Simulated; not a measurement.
The numbers below are computed, except where a source is named.
Species: the bohrium ion Bh+. Configuration: [Rn] 5f14 6d3 7s2 7p1 (not the ground configuration).

Level of theory: Dirac Kohn-Sham, PBEsol, spin-unpolarised, spherical densities, point nucleus; open shells fill j = l - 1/2 first (a radial shooting solver on a logarithmic mesh with Libxc functionals).

Energy parts (Ry):
total: -83750.6112
kinetic: 115725.4612
electron-nucleus: -228421.8270
Hartree: 30210.2794
exchange-correlation: -1264.5249

Orbitals (lengths in bohr, moments of r in powers of bohr; <r^-3> diverges for s and p1/2):
orbital  occ.  eigenvalue (Ry)  <r^-3>
1s1/2       2        -12503.96       -
2s1/2       2        -2485.739       -
2p1/2       2        -2405.029       -
2p3/2       4        -1786.459   62050
3s1/2       2        -657.1276       -
3p1/2       2        -621.1426       -
3p3/2       4        -473.0809   16490
3d3/2       4        -421.0041    2978
3d5/2       6        -394.3923    2062
4s1/2       2        -182.8690       -
4p1/2       2        -166.1199       -
4p3/2       4        -124.7206    4721
4d3/2       4        -99.76605   826.7
4d5/2       6        -92.79875   553.1
4f5/2       6        -59.94664   147.9
4f7/2       8        -57.93809   135.2
5s1/2       2        -45.48808       -
5p1/2       2        -38.33501       -
5p3/2       4        -26.93172    1291
5d3/2       4        -16.83986   199.8
5d5/2       6        -15.19700   130.6
5f5/2       6         -3.63908   23.08
5f7/2       8         -3.33862   20.56
6s1/2       2         -8.03158       -
6p1/2       2         -5.68913       -
6p3/2       4         -3.62382   216.9
6d3/2       3         -1.15967   18.31
6d5/2       0         -1.01575   11.10
7s1/2       2         -1.19096       -
7p1/2       1         -0.73229       -
7p3/2       0         -0.52469   21.94

The highest occupied level is 7p1/2 at -9.963 eV. The configuration is held as typed, so some empty levels lie below it. The density falls to 0.001 e/bohr^3 at r = 4.55 bohr.

The calculation behind this took 0.32 s on one thread (processor not recorded).
